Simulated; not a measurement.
The numbers below are computed, except where a source is named.
Dispersion coefficients C6 (hartree bohr^6) between ground-configuration atoms and ions, from the Casimir-Polder integral (3/pi) of alpha_A(iw) alpha_B(iw). Code: a radial shooting solver on a logarithmic mesh with Libxc functionals. Model: scalar-relativistic Kohn-Sham, LB94 model potential, spin-polarised, spherical densities, finite nucleus; open shells are filled with parallel spins first (spin-orbit coupling, left out, can overturn this in heavy ions); Fermi nuclear charge, rms radius of each element as measured or else 0.836 A^(1/3) + 0.57 fm. Response by self-consistent Sternheimer equations with the Hartree and adiabatic LDA kernel, the relativistic mass of each level held fixed and spin-orbit coupling left out. For heavy and open-shell atoms this level of theory can miss by tens of per cent.

C6,Hf3+,Au+,Cl3+,S,B,Sc3+,Pt
Hf3+,27.92,,,,,,
Au+,50.37,93.25,,,,,
Cl3+,17.59,32.87,11.68,,,,
S,55.22,107.5,38.42,136.4,,,
B,42.64,85.11,30.36,113.7,98.70,,
Sc3+,12.75,22.72,7.921,24.08,18.12,5.894,
Pt,81.72,157.0,55.61,195.5,163.2,35.81,283.2

Static polarisabilities (bohr^3): Hf3+ ([Xe] 4f14 5d1) 5.837, Au+ ([Xe] 4f14 5d10) 12.61, Cl3+ ([Ne] 3s2 3p2) 4.319, S ([Ne] 3s2 3p4) 19.94, B ([He] 2s2 2p1) 21.11, Sc3+ ([Ar]) 2.204, Pt ([Xe] 4f14 5d9 6s1) 30.89. The combination rule 2 Ca Cb / ((alpha_b/alpha_a) Ca + (alpha_a/alpha_b) Cb) gives 153.5 for Pt-Au+, against 157.0 from the integral.

Cost: 7 timed runs behind this took 0.25 to 2.2 s of wall time each (median 0.56 s), on one thread (processor not recorded).
